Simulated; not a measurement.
PBE against PBE0 for Al(OEt)2, multiplicity 2. Each level is taken at its own relaxed geometries (where no basis is named, def2-SVP; DFT functionals carry a dispersion term only where D3 is named).

The structure compared is the lowest at PBE0 among those that both levels reach and that pass the checks made (modes over 15 cm⁻¹, clear bonding, no singlet with degenerate open orbitals and, where defined, T1 under 0.022 for singlets or 0.03 for open shells and <S²> within 0.1 of the pure value). Its geometry at PBE0:

```xyz
17

Al     0.2344    -0.7932    -0.0002
O     -0.0642     0.0482     1.4472
C      0.0079    -0.1256     2.8273
C      1.2227     0.5666     3.4127
H     -0.9089     0.2922     3.2832
H      0.0267    -1.1996     3.1004
H      1.2105     1.6387     3.1647
H      1.2459     0.4631     4.5088
H      2.1514     0.1351     3.0067
O      0.0194     0.0790    -1.4444
C      0.0571    -0.1011    -2.8251
C     -1.3374    -0.1707    -3.4149
H      0.6054     0.7468    -3.2762
H      0.6212    -1.0147    -3.0999
H     -1.9060     0.7378    -3.1653
H     -1.2976    -0.2663    -4.5114
H     -1.8882    -1.0364    -3.0139
```
Charge 0, spin multiplicity 2.

| quantity | PBE | PBE0 | PBE − PBE0 |
|---|---|---|---|
| CC[O][Al][O]CC (C1) above CC[O][Al][O]CC (C2) [sorted bond angles differing by up to 11°; C–O–Al–O torsions 3/7° against 176°] (kcal/mol) | 2.6 | 1.8 | +0.8 |
| mean C–C bond (Å) | 1.525 | 1.516 | +0.010 |
| mean C–H bond (Å) | 1.112 | 1.104 | +0.009 |
| mean O–Al bond (Å) | 1.724 | 1.701 | +0.023 |
| mean O–C bond (Å) | 1.408 | 1.393 | +0.015 |
| highest mode (cm⁻¹) | 3068 | 3160 | -92 |
| harmonic zero-point energy (kcal/mol) | 85.40 | 88.41 | -3.01 |

Energy differences are electronic, without zero-point terms. The ab initio and DFT runs are unrestricted. Only some starts were tried; other isomers or loose complexes may lie lower. Modes are matched by rank, not by symmetry. 

PBE0 is itself an approximate functional, so these are differences between two approximations. Differences are taken before rounding.
Like structures have the same bonds, angles within 12° and torsions within 30°; open shells and d-metal species must also agree within 0.045 Å and 12 % in the top mode, and such a diatomic may not be both longer by over 0.015 Å and stiffer by over 3 % at one level, to screen out the grossest mismatches of electronic state.
Bonds are judged by distance (1.2 times the sum of covalent radii, 1.32 for bridging hydrogen, 1.5 where pieces are held stiffly; atoms across a flat four-ring of two O, N, S or halogen bridges, and doubly bridged s-block atoms, are not joined).
